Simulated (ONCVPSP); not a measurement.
**thorium: excitation energies, all-electron against ONCV**

```json
{
  "Element": "thorium",
  "Generator": "ONCVPSP 4.0.1",
  "Type": "optimised norm-conserving Vanderbilt (ONCV)",
  "Functional": "PBE",
  "Relativity": "scalar-relativistic",
  "Frozen core": "[Xe] 4f14 5d10",
  "Valence charge": "12",
  "Reference configuration": "6s2 6p6 6d2 7s2",
  "Partial waves": "6s+7s: rc 2.85 bohr, ncon 4, nbas 8, qcut 5.3 1/bohr, 2 projectors; 6p: rc 2.40 bohr, ncon 3, nbas 6, qcut 5.9 1/bohr, 2 projectors, debl 1 Ha; 6d: rc 3.70 bohr, ncon 4, nbas 9, qcut 4.7 1/bohr, 2 projectors, debl 2 Ha; f scattering state at 0.27 Ha: rc 4.05 bohr, ncon 4, nbas 9, qcut 2.5 1/bohr, 2 projectors, debl 1.1 Ha",
  "Local potential": "polynomial inside 1.75 bohr (lpopt 5, dvloc0 4 Ha)",
  "Core correction": "none"
}
```

In the f channel the program set the typed energies aside and used -0.140, 0.960 Ha.

Energies are relative to the spin-unpolarised reference configuration 6s2 6p6 6d2 7s2; without spin polarisation the order of configurations can differ from experiment.

```json
{"valence configuration": "6s2 6p6 6d2 7s0", "charge": "+2", "ΔE all-electron (eV)": "19.070", "error AE − PS (meV)": "-12"}
{"valence configuration": "6s2 6p6 6d1 7s0", "charge": "+3", "ΔE all-electron (eV)": "37.888", "error AE − PS (meV)": "-5.8"}
```

**Question.** What are ΔE and the potential's error for 6s2 6p6 6d1 7s2?

**Answer.** ΔE = 6.201 eV all-electron; the error (AE − PS) is -3.9 meV.

**Question.** What are ΔE and the potential's error for 6s2 6p6 6d2 7s1?

**Answer.** ΔE = 6.886 eV all-electron; the error (AE − PS) is -3.8 meV.

Timing: the ONCVPSP run behind this took 7.8 s (wall time) on one thread (processor not recorded).
